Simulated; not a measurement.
Consider the ligand exchange at a Ge–C bond: `N[SiH2][CH2][GeH3]` + HCl → `[Cl][GeH3]` + `C[SiH2]N`.

Computed with an electronic-structure code on PBE0-D4/def2-TZVP structures; ΔE is electronic, products minus reactants. CCSD(T)/CBS is the MP2 limit (def2-TZVPP, def2-QZVPP) plus CCSD(T) − MP2 in def2-TZVPP, frozen cores. This one scheme is used for every species. Functionals use def2-TZVPP. For Ge outer-core shells are correlated without core-valence functions, which leaves a few kJ/mol of doubt a bond. Scalar relativity is left out up to krypton. Each species was taken in one conformer, which may not be the lowest.

| level | ΔE (eV) |
| --- | --- |
| B2PLYP | -0.89 |
| CCSD/def2-TZVPP | -0.78 |
| HF/def2-QZVPP | -1.08 |
| CCSD/CBS(def2) | -0.79 |

Q: What does CCSD(T)/CBS give? (Estimate.)

A: The calculation gave: -0.76 eV. The listed levels differ from it by -0.13, -0.02, -0.32, -0.03 eV.

Largest T1 diagnostic among the species: 0.011.

In def2-TZVPP, CCSD(T) changes the Hartree–Fock value by +0.31 eV (the triples alone add +0.03 eV) and MP2 changes it by +0.30 eV. The D4 term adds +0.09 eV with B3LYP and +0.05 eV with PBE0; it sums over pairs of atoms, weighted by their polarisabilities, and B3LYP, whose exchange is more repulsive, gets the larger term.

B3LYP here is the variant with VWN-RPA as its local correlation; programs differ in this.

CCSD(T)/CBS has its own doubt, a few kJ/mol and more with outer-core shells, so smaller differences from it don't rank the levels.

Wall-clock times of runs on species here (2 to 13 atoms): CCSD(T)/def2-QZVPP single point, 0.95 s on 2 threads; PBE0-D4/def2-TZVP relaxation (4 runs), 0.65 to 55 s each on 2 to 4 threads; PBE0-D4/def2-TZVP vibrational analysis (3 runs), 1.5 to 96 s each on 2 threads; CCSD(T)/def2-TZVPP single point (4 runs), 0.25 s to 3.9 min each on 2 to 4 threads. The processor was Arm Neoverse V2 (where recorded). Some hosts were shared with other jobs. The program was a development build.
